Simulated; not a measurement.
Species: Db III. Configuration: [Rn] 5f14 6d2 7s1.

Calculated with a radial shooting solver on a logarithmic mesh with Libxc functionals: Dirac Kohn-Sham, PBE, spin-unpolarised, spherical densities, finite nucleus; open shells fill j = l - 1/2 first; Fermi nuclear charge, rms radius 5.96 fm (estimated from 0.836 A^(1/3) + 0.57 fm).

Energy parts (hartree):
total: -39718.3844
kinetic: 53121.7463
electron-nucleus: -106636.1395
Hartree: 14412.7118
exchange-correlation: -616.7030

Orbitals (lengths in bohr, moments of r in powers of bohr; r(max) is where P^2 peaks):
orbital  occ.  eigenvalue (hartree)       <r^4>      <r^2>    r(max)
1s1/2       2             -5920.025   9.346e-08  0.0001759  0.006218
2s1/2       2             -1166.885  0.00001173   0.002528   0.03911
2p1/2       2             -1133.057   6.344e-06   0.001673   0.02654
2p3/2       4             -854.8112  0.00001576   0.002825   0.03734
3s1/2       2             -307.0158   0.0004183    0.01652    0.1116
3p1/2       2             -290.8993   0.0003433    0.01457    0.1021
3p3/2       4             -224.6271   0.0006625    0.02056    0.1232
3d3/2       4             -199.3590   0.0004048    0.01516   0.09369
3d5/2       6             -187.1613   0.0004822    0.01671   0.09903
4s1/2       2             -84.60374    0.007998    0.07477    0.2470
4p1/2       2             -76.92307    0.007838    0.07317    0.2417
4p3/2       4             -58.54428     0.01391    0.09801    0.2809
4d3/2       4             -46.50406     0.01356    0.09431    0.2671
4d5/2       6             -43.34706     0.01568     0.1016    0.2777
4f5/2       6             -27.49082     0.01373    0.08959    0.2295
4f7/2       8             -26.58929     0.01470    0.09290    0.2340
5s1/2       2             -20.72841      0.1240     0.2983    0.4977
5p1/2       2             -17.44154      0.1396     0.3140    0.5051
5p3/2       4             -12.47603      0.2508     0.4205    0.5815
5d3/2       4              -7.67790      0.3637     0.4943    0.6089
5d5/2       6              -6.95437      0.4289     0.5360    0.6319
6s1/2       2              -3.67941       2.739      1.384     1.025
6p1/2       2              -2.63420       4.100      1.668     1.096
6p3/2       4              -1.79707       9.031      2.458     1.308
5f5/2       6              -1.54043       1.673     0.9382    0.7158
5f7/2       8              -1.41784       1.918     0.9971    0.7309
7s1/2       1              -0.75130       107.4      8.609     2.483
6d3/2       2              -0.70760       44.00      5.113     1.705
6d5/2       0              -0.65340       55.78      5.764     1.809

The highest occupied level is 6d3/2 at -19.255 eV. The electron density at the nucleus is 1.878e+07 e/bohr^3. The density falls to 0.001 e/bohr^3 at r = 4.09 bohr. For comparison, the ionisation energy in NIST's Atomic Spectra Database is 23 eV (theoretical). In exact Kohn-Sham theory the highest level is minus the ionisation energy, but local and semilocal functionals leave it too shallow, through self-interaction and a potential that decays too fast; potentials with the right tail come closer.

Beside tabulated values, note that spin-unpolarised runs miss the spin-polarisation part of the exchange energy of open shells.

The run behind this took 0.26 s of wall time on one thread (processor not recorded).
